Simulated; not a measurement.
Gas-phase electronic energies from the program, PBE0-D4/def2-TZVP geometries. CBS: MP2 limit from def2 TZ/QZ plus the TZ coupled-cluster correction, frozen cores. DFT in def2-TZVPP. HSE06 is defined as in plane-wave codes. Each species was taken in one conformer, which may not be the lowest.

Reaction (ligand exchange at the Si–O bond): `O[SiH2][SiH2]O[SiH3]` + `[CH2]1[NH][AlH]1` → `[SiH3][N]1[CH2][AlH]1` + `O[SiH2][SiH2]O`

`O[SiH2][SiH2]O[SiH3]`:

Cartesian coordinates in Å:
```
O 1.251 1.545 1.130
Si -0.340 1.239 1.468
Si -0.961 -0.912 0.736
O -0.550 -1.097 -0.851
Si 0.609 -0.794 -1.956
H 1.503 1.563 0.205
H -0.477 1.350 2.942
H -1.230 2.254 0.831
H -0.277 -1.966 1.537
H -2.429 -1.125 0.850
H 1.129 0.595 -1.777
H 0.025 -0.914 -3.312
H 1.745 -1.738 -1.803
```

`[CH2]1[NH][AlH]1`:

Cartesian coordinates in Å:
```
C -0.801 -0.202 -0.185
N 0.506 -0.593 0.455
Al 0.710 0.980 -0.211
H -1.097 -0.802 -1.050
H -1.640 -0.075 0.503
H 0.614 -1.482 0.909
H 1.709 2.174 -0.421
```

`[SiH3][N]1[CH2][AlH]1`:

Cartesian coordinates in Å:
```
Si -0.545 -1.422 0.364
N 0.340 -0.019 -0.041
C -0.298 1.358 -0.240
Al 1.580 1.138 -0.442
H -1.268 -1.262 1.661
H -1.577 -1.739 -0.668
H 0.393 -2.572 0.475
H -0.986 1.413 -1.086
H -0.757 1.772 0.660
H 3.117 1.332 -0.683
```

`O[SiH2][SiH2]O`:

Z-matrix (Å, degrees):
```
Si
Si 1 2.355
O 1 1.666 2 99.0
H 1 1.492 2 114.6 3 -117.8
H 1 1.492 2 114.8 3 118.1
O 2 1.652 1 104.4 3 4.7
H 2 1.489 1 112.0 3 -115.1
H 2 1.488 1 112.5 3 123.9
H 3 0.958 1 118.7 2 -179.1
H 6 0.962 2 113.9 1 -4.7
```

```
             level  ΔE (kcal/mol)
       LDA (SPW92)            6.2
           ωB97M-V            7.3
               PBE            6.4
            revPBE            6.3
             HSE06            6.6
      MP2/def2-SVP            5.7
     CCSD/def2-SVP            6.6
SCS-MP2/def2-QZVPP            7.7
```

What does CCSD(T)/CBS give? (An estimate is asked.)

The program gave: +7.6 kcal/mol. The listed levels differ from it by -1.4, -0.3, -1.2, -1.3, -1.0, -1.9, -1.0, 0.1 kcal/mol.

Largest T1 diagnostic among the species: 0.015.

In def2-TZVPP, CCSD(T) changes the Hartree–Fock value by −2.1 kcal/mol (the triples alone add −0.4 kcal/mol) and MP2 changes it by −2.8 kcal/mol. Leaving LDA and LC-ωPBE aside and taking each functional with its dispersion term where it has one, the values, not all of them listed here, spread over 2.9 kcal/mol, from revPBE-D4 to BHLYP-D4. From BLYP to BHLYP (50 % exact exchange), in def2-TZVPP and without D4, ΔE moves by +0.8 kcal/mol.

CCSD(T)/CBS has its own doubt, a few kJ/mol and more with outer-core shells, so smaller differences from it don't rank the levels.

Wall times of runs on species here (7 to 13 atoms): revPBE-D4/def2-TZVPP single point (4 runs), 1.1 to 3.7 s each; PBE-D4/def2-TZVPP single point (4 runs), 1.4 to 4.3 s each; BHLYP-D4/def2-TZVPP single point (4 runs), 1.4 to 5.5 s each; wB97M-V/def2-TZVPP single point (4 runs), 6 to 19 s each; PBE0-D4/def2-TZVP relaxation (4 runs), 12 s to 3.7 min each; PBE0-D4/def2-TZVP vibrational analysis (4 runs), 42 s to 4 min each. They ran on 2 to 4 threads of Arm Neoverse V1 or Arm Neoverse V2 (where recorded). Some hosts were shared with other jobs. The program was a development build.
